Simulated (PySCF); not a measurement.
**Exact mass, isotope pattern and composition**

Species: `CCP1C[C@@H](OC)[C@@H]1C`.

Calculated for natural abundance.

Question: What are the average molar mass and the monoisotopic mass?

Answer: For C7H15OP, with standard atomic weights, 7 × 12.011 + 1 × 30.974 + 1 × 15.999 + 15 × 1.008 = 146.170 g/mol. From the most abundant isotopes (12C, 31P, 16O, 1H), 7 × 12.000000 + 1 × 30.973762 + 1 × 15.994915 + 15 × 1.007825 = 146.0861 u.

Question: What cluster does the molecular ion M+• show when like nominal masses merge?

Answer: 
```csv
nominal mass,m/z (centroid),relative intensity
146,146.0855,100.0
147,147.0889,7.8
148,148.0912,0.5
```

Lines under 0.1 % of the tallest are left out. One electron mass, 0.00055 u, is taken off. Abundances used (%; other tables differ somewhat): 12C 98.93, 13C 1.07; 16O 99.757, 17O 0.038, 18O 0.205; 1H 99.9885, 2H 0.0115.

Question: Count the protons, neutrons and electrons of the monoisotopic species, and give its exact less its nominal mass.

Answer: 80 protons, 66 neutrons and 80 electrons; 146.0861 − 146 = +0.0861 u.

Question: Which singly substituted isotopologues are there?

Answer: Intensity in % of the monoisotopic species:

```json
{"isotope": "13C", "mass shift (u)": "+1.00335", "m/z": "147.0889", "intensity (%)": "7.57"}
{"isotope": "17O", "mass shift (u)": "+1.00422", "m/z": "147.0897", "intensity (%)": "0.04"}
{"isotope": "2H", "mass shift (u)": "+1.00628", "m/z": "147.0918", "intensity (%)": "0.17"}
{"isotope": "18O", "mass shift (u)": "+2.00425", "m/z": "148.0897", "intensity (%)": "0.21"}
```

Species under 0.02 % are left out.

Question: Give the mass fraction of each element.

Answer: C 57.52 %, P 21.19 %, O 10.95 %, H 10.34 %.

Question: Which m/z would the protonated, sodiated and deprotonated molecule have?

Answer: [M+H]+ 147.0933, [M+Na]+ 169.0753, [M−H]− 145.0788, for the monoisotopic species (arithmetic only; whether such ions form is another matter).

The PBE0/pcSseg-1 NMR shielding run behind this (24 atoms in its input) needed 2.5 min of wall time on one thread (processor not recorded).
